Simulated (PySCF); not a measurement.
Gas-phase equilibrium of 1 mol NH3, 0.43 mol H2 at 1400 K and 0.100 bar, among 8 species (NH, N2, H, H2, N2H2, N, NH3, NH2). Only gases are allowed; each row takes one source of thermochemistry for all species, and Cantera finds the minimum.

Method: PySCF energies plus ideal-gas RRHO corrections (1 bar). The comparison is the NASA 1993 polynomial table, which mixes measured and estimated data. † marks an energy on the PBE0/def2-TZVP geometry and frequencies; other levels use their own. MP2 and CCSD(T) freeze the core. 6-31G* has spherical d functions here. Open shells (unrestricted) among the columns below: H (multiplicity 2); the rest are closed-shell singlets. B3LYP is the form with VWN-RPA correlation. MP2 isn't extrapolated to the basis-set limit. CCSD(T) isn't extrapolated to the basis-set limit. The harmonic model lacks anharmonicity and excited electronic states, which grow with temperature; levels with a mode under 35 cm⁻¹ are left out.

Molecules larger than those listed are left out. Table species left out: N2H4.

Mole fractions:

```csv
thermochemistry,x H2,x N2,x NH3,x H
table,0.79,0.21,2.7e-6,1.4e-5
B3LYP/6-31G*,0.79,0.21,3.9e-7,1.4e-5
CCSD(T)/def2-SVP†,0.79,0.21,3.4e-7,4.2e-5
M06-2X/def2-TZVP†,0.79,0.21,1.6e-6,1.9e-5
MP2/def2-TZVPP†,0.79,0.21,1.6e-6,4.2e-5
r2SCAN/def2-TZVP†,0.79,0.21,3.9e-6,2.1e-5
LDA/def2-TZVP†,0.79,0.21,0.00018,7.6e-6
```
The most sensitive of these is NH3: it spans a factor of 10^2.7 over these rows; at this temperature one factor of ten is RT ln 10 = 27 kJ/mol.
